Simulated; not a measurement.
C₃H₈GaN, singlet, geometry from GFN2-xTB (such geometries of metal compounds can be far from the true shape), with bond 5-4 at 1.8 times its length; SC-NEVPT2/STO-3G, CASSCF(4,6).

The input:
Input:
```yaml
crystal:
  periodic: [false, false, false]
  atoms:
    - {symbol: Ga, position_ang: [-1.06069805, 0.27550831, 0.16290036]}
    - {symbol: H, position_ang: [-1.47830687, -0.92827758, 1.04032030]}
    - {symbol: H, position_ang: [-1.54922655, 0.14585704, -1.29949225]}
    - {symbol: C, position_ang: [-0.65690644, 2.06302878, 0.97007289]}
    - {symbol: H, position_ang: [-2.29764282, 3.03904334, 1.46087522]}
    - {symbol: H, position_ang: [-0.10119866, 2.70439466, 0.27627130]}
    - {symbol: H, position_ang: [-0.05752493, 1.96976961, 1.88302654]}
    - {symbol: C, position_ang: [2.81801056, -1.86011435, -0.95520653]}
    - {symbol: C, position_ang: [1.67262174, -1.10775502, -0.56494061]}
    - {symbol: N, position_ang: [0.75765387, -0.49246382, -0.24647782]}
    - {symbol: H, position_ang: [3.72063914, -1.37588337, -0.58227318]}
    - {symbol: H, position_ang: [2.86066462, -1.91914948, -2.04285890]}
    - {symbol: H, position_ang: [2.74908701, -2.86643741, -0.54185537]}
basis:
  gaussian:
    orbitals: STO-3G
magnetization: {spin_polarized: false}
correlation: {method: sc_nevpt2, electrons: all, active_space: {window: {electrons: 4, orbitals: 6}}}
```

What the program printed (banner, timings and long lists left out):

```
Functional definition: HF
570 factors; integrals over basis functions are off by at most 4.9e-5 eV
mean field evaluation 1: about -56358.5128 eV, gradient 3.0e1 eV
mean field evaluation 2: about -56358.6033 eV, gradient 3.0e1 eV
mean field evaluation 4: about -56361.8996 eV, gradient 3.6e0 eV
mean field evaluation 8: about -56361.9877 eV, gradient 2.5e-1 eV
mean field -56361.98898570 eV, -2071.2648916962 hartree, gradient 1.6e-6 eV, S^2 0.000000; 0 other end points of the search recorded, 0 dependent functions left out; unrestricted orbitals would lower it
reference -56361.98898570 eV, -2071.2648916962 hartree; 32, 32 occupied and 14, 14 virtual orbitals, 570 factors
state -56365.22574811 eV, -2071.3838405209 hartree
state -56365.22574811 eV, -2071.3838405209 hartree; corrected -56372.26485862 eV, -2071.6425230606 hartree
state -56364.80433182 eV, -2071.3683537580 hartree
state -56364.80433182 eV, -2071.3683537580 hartree; corrected -56372.57817745 eV, -2071.6540373155 hartree
state -56364.80433182 eV, -2071.3683537580 hartree; corrected -56372.57817745 eV, -2071.6540373155 hartree
state -56364.79229053 eV, -2071.3679112487 hartree
state -56364.79229053 eV, -2071.3679112487 hartree; corrected -56372.57340902 eV, -2071.6538620787 hartree
state -56364.80433182 eV, -2071.3683537580 hartree; corrected -56372.57817745 eV, -2071.6540373155 hartree
1 active orbitals were swapped for others, from the solution at -56364.79018033 eV, -2071.3678337003 hartree to that at -56364.80219998 eV, -2071.3682754142 hartree; typed "places" are swapped only where nearly empty or full, and so, without "given_window_search", are "orbital_numbers", "shells" and a window whose orbitals a file names under [Active]
WARN: the results are in doubt because another end's mean lies 0.421 eV lower, and its corrected mean 0.313 eV higher
Total energy: -56372.57817745 eV, -2071.6540373155 hartree
In doubt: another end's mean lies 0.421 eV lower, and its corrected mean 0.313 eV higher
```
